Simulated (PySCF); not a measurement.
# Heavy-atom effects in SMILES [C@H]1(B)C=C[Te]C1, C$_{4}$H$_{7}$BTe

Numbering as in the mapped SMILES `[BH2:1][C@H:2]1[CH:3]=[CH:4][Te:5][CH2:6]1` (H(Xn): hydrogen on atom n). Ha(C6) is cis to B1 on the ring; Hb(C6) is trans to B1 on the ring.

Calculated values (PySCF 2.14.0): GIAO shieldings, PBE0/pcJ-1 (dyall-v2z on Te), gas phase, Gaussian nuclear model, structure from PBE0-D3(BJ)/def2-SVP.

Equivalent atoms are averaged.

Isotropic shieldings, without relativity:
| atoms | σ (ppm) |
| --- | --- |
| Te5 | 2127 |
| C2 | 138.7 |
| C3 | 40.2 |
| C4 | 57.8 |
| C6 | 180.7 |
| B1 | 84.5 |
| H(B1) | 27.64 |
| H(C2) | 27.95 |
| H(C3) | 25.41 |
| H(C4) | 25.57 |
| Ha(C6) | 29.70 |
| Hb(C6) | 29.68 |

Problem. How do these values change with scalar relativity and with spin–orbit coupling?

Solution. 
```json
{"atoms": "Te5", "place against the nearest atom past Zn": "itself", "scalar change": "-203", "spin change": "+1180", "σ, full (ppm)": "3104"}
{"atoms": "C2", "place against the nearest atom past Zn": "2 bonds away", "scalar change": "-0.2", "spin change": "-0.2", "σ, full (ppm)": "138.2"}
{"atoms": "C3", "place against the nearest atom past Zn": "2 bonds away", "scalar change": "+0.8", "spin change": "-6.0", "σ, full (ppm)": "35.0"}
{"atoms": "C4", "place against the nearest atom past Zn": "bonded", "scalar change": "-4.2", "spin change": "+24.3", "σ, full (ppm)": "77.9"}
{"atoms": "C6", "place against the nearest atom past Zn": "bonded", "scalar change": "-3.2", "spin change": "+28.4", "σ, full (ppm)": "205.9"}
{"atoms": "B1", "place against the nearest atom past Zn": "3 bonds away", "scalar change": "-0.2", "spin change": "+1.1", "σ, full (ppm)": "85.4"}
{"atoms": "H(B1)", "place against the nearest atom past Zn": "4 bonds away", "scalar change": "-0.01", "spin change": "+0.02", "σ, full (ppm)": "27.65"}
{"atoms": "H(C2)", "place against the nearest atom past Zn": "3 bonds away", "scalar change": "0.00", "spin change": "-0.05", "σ, full (ppm)": "27.90"}
{"atoms": "H(C3)", "place against the nearest atom past Zn": "3 bonds away", "scalar change": "0.00", "spin change": "-0.76", "σ, full (ppm)": "24.64"}
{"atoms": "H(C4)", "place against the nearest atom past Zn": "2 bonds away", "scalar change": "-0.15", "spin change": "-1.14", "σ, full (ppm)": "24.27"}
{"atoms": "Ha(C6)", "place against the nearest atom past Zn": "2 bonds away", "scalar change": "-0.05", "spin change": "-1.19", "σ, full (ppm)": "28.46"}
{"atoms": "Hb(C6)", "place against the nearest atom past Zn": "2 bonds away", "scalar change": "-0.06", "spin change": "-0.87", "σ, full (ppm)": "28.75"}
```

Scalar change: spin-free X2C less non-relativistic. Spin change: spin–orbit X2C less spin-free X2C; at a heavy nucleus it also holds the spin-dependent field terms, which shield all compounds of the element alike (a few ppm at F already). Among H and C the largest spin change is at C6 (bonded): shielded by 28.4 ppm, so its chemical shift falls against a spin-free estimate.

Problem. How much does spin–orbit coupling lower the total energy, and what happens to the HOMO–LUMO gap?

Solution. With screened-nuclear spin–orbit coupling the energy falls by 29.6 eV, nearly all of it in the cores of the heavy atoms; the gap goes from 4.31 to 4.32 eV.

Cost: 3 timed runs behind this (PBE0/pcJ-1 Te:dyall-v2z NMR shielding; inputs of 13 atoms) took 2.5 to 11 min of wall time each, on one thread of Arm Neoverse N1. The hosts were shared, so the times are rough.
